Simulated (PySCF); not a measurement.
**Two-component Hartree-Fock for Cm⁸⁵⁺ (curium, charge +85)**

Start: [Ne] 3s1; 3s1/2 filled at m_j = +1/2. Calculated with PySCF 2.14 in an even-tempered Gaussian basis (17 s from 37 bohr⁻², ratio 2.4; 15 p from 48 bohr⁻², ratio 2.4; 4 d from 150 bohr⁻², ratio 2.6; 4 f from 230 bohr⁻², ratio 2.6): generalised Hartree-Fock with the X2C-1e Hamiltonian and a Gaussian nucleus; one run each with spin-orbit coupling (SO) switched off, then screened by Boettger's factors.

| spinor shell | electrons | ε, spin-free (eV) | ε, screened SO (eV) | weight of nominal j (screened SO) | rms radius, screened SO (bohr) |
| --- | --- | --- | --- | --- | --- |
| 1s1/2 | 2 | -138077.2 | -138000.4 | 1.000 | 0.0143 |
| 2s1/2 | 2 | -33180.5 | -33161.1 | 1.000 | 0.0571 |
| 2p1/2 | 2 | -28772.4 | -32408.4 | 1.000 | 0.0476 |
| 3s1/2 | 1 | -13568.0 | -13564.4 | 1.000 | 0.138 |

Where does 2p3/2 lie, and what is the 2p spin-orbit splitting (screened SO)?

At -27536.9 eV, 4871.6 eV above 2p1/2.

```tsv
quantity	spin-free	screened SO
E (hartree)	-20484.37774	-20572.83733
M_J	1/2	1/2
⟨J²⟩	0.750	0.750
⟨L²⟩	0.000	0.119
⟨S²⟩	0.750	0.869
```

Each row is a mean over spinors that exchange with the open shell spreads, by up to 29.717 eV (1s1/2).

Breit and QED terms are absent; they matter most for the inner s and p1/2 levels.

Densities and radii are taken from the X2C orbitals without a picture-change correction, which distorts them close to the nucleus.

Without spin-orbit coupling the j labels of p, d and f shells carry no meaning; the spin-free column gives the mean over the occupied spinors of each nl shell.
